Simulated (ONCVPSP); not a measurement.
Cutoff test, calcium (Ca), ONCV

ONCVPSP 4.0.1 input, shortened (lines: element, Z, core and valence counts, functional; n l f; lmax; l rc ep ncon nbas qcut; lloc lpopt rc5 dvloc0; l nproj debl; icmod fcfact rcfact), PBE, scalar-relativistic:

```
  Ca 20.00    3    3        4      upf
    1    0    2.00
    2    0    2.00
    2    1    6.00
    3    0    2.00
    3    1    6.00
    4    0    2.00
    2
    0    1.55    0.00    4    9    7.20
    1    1.35    0.00    4    8    7.00
    2    1.60    0.04    3    6    6.20
    4    5    1.10   -1.00
    0    3    1.90
    1    1    0.60
    2    2    2.20
    1    0.50    0.00
```

In the d channel the program set the typed energies aside and used 0.050, 2.250 Ha.

Task: For each optimised wave give the share of its norm inside rc, the residual kinetic energy above qcut (Ha) and the cutoffs (Ha) for errors of 10, 1, 0.1 and 0.01 mHa per electron.

Result:

```csv
wave,norm inside rc,residual KE,10 mHa,1 mHa,0.1 mHa,0.01 mHa
3s,0.832,1.2e-05,14.1,19.0,22.6,27.7
4s,0.033,2.7e-06,6.3,15.4,20.4,24.1
s projector 3,0.080,4.0e-05,14.2,20.1,24.4,34.1
3p,0.621,7.0e-05,10.5,13.5,21.6,98.9
d projector 1,0.053,4.2e-04,12.2,17.3,44.4,76.2
d projector 2,0.116,2.1e-02,21.3,55.4,71.5,103.3
```

The occupied waves need 19 Ha and 23 Ha for 1 and 0.1 mHa. The cutoffs count occupied waves only; projector 2 of the d channel, the hardest unoccupied one, needs 55 Ha at the loose tolerance.

The ONCVPSP run behind this took 4 s (wall time) on one thread (processor not recorded).
